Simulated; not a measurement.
Reactions of `C[O][InH][CH3]`.

Gas-phase electronic energies from the program, PBE0-D4/def2-TZVP geometries. CCSD(T)/CBS is the MP2 limit (def2-TZVPP, def2-QZVPP) plus CCSD(T) − MP2 in def2-TZVPP, frozen cores. This one scheme is used for every species. No spin–orbit coupling; open shells (•) take unrestricted orbitals. def2 core potentials past Kr. For Br, Ga, In outer-core shells are correlated without core-valence functions, which leaves a few kJ/mol of doubt a bond. Scalar relativity is left out up to krypton. One conformer a species, not always the lowest.

| reaction | MP2/CBS(def2) (kJ/mol) | CCSD(T)/CBS(def2) (kJ/mol) |
| --- | --- | --- |
| `C[O][InH][CH3]` + HBr → `C[O][InH][Br]` + CH₄ | -169 | -166 |
| `C[O][InH][CH3]` + `C=C=CO` → `C=C=C[O][InH][CH3]` + CH₃OH | -35 | -29 |
| `C[O][InH][CH3]` + `[OH][Ga]([OH])[Cl]` → `C[O][Ga]([OH])[Cl]` + `C[O][InH2]` | 102 | 91 |
| `C[O][InH][CH3]` + `C#N` → `C[O][InH][C]#N` + CH₄ | -64 | -65 |
| `C[O][InH][CH3]` + HCl → `C[O][InH][Cl]` + CH₄ | -148 | -146 |
| `C[O][InH][CH3]` + CH₃OH → `C[O][InH][O]C` + CH₄ | -49 | -49 |
| `C[O][InH][CH3]` → `[CH3]`• + `C[O][InH]`• | 308 | 293 |
| `C[O][InH][CH3]` → `[CH3][InH2]` + `C=O` | 166 | 154 |
| `C[O][InH][CH3]` + HBr → `[CH3][InH][Br]` + CH₃OH | -118 | -115 |
| `C[O][InH][CH3]` + CH₃NH₂ → `C[NH][InH][CH3]` + CH₃OH | 17 | 18 |

Largest T1 diagnostic: 0.020, for `C[O][InH]`•.

Wall times of runs on species here: PBE0-D4/def2-TZVP vibrational analysis (21 runs), 1.5 s to 3.9 min each. They ran on 2 to 4 threads of various AMD EPYC, Arm Neoverse and Intel Xeon processors (where recorded), plus one NVIDIA H100 GPU for one of the runs. Some shared hosts and GPUs; development build.
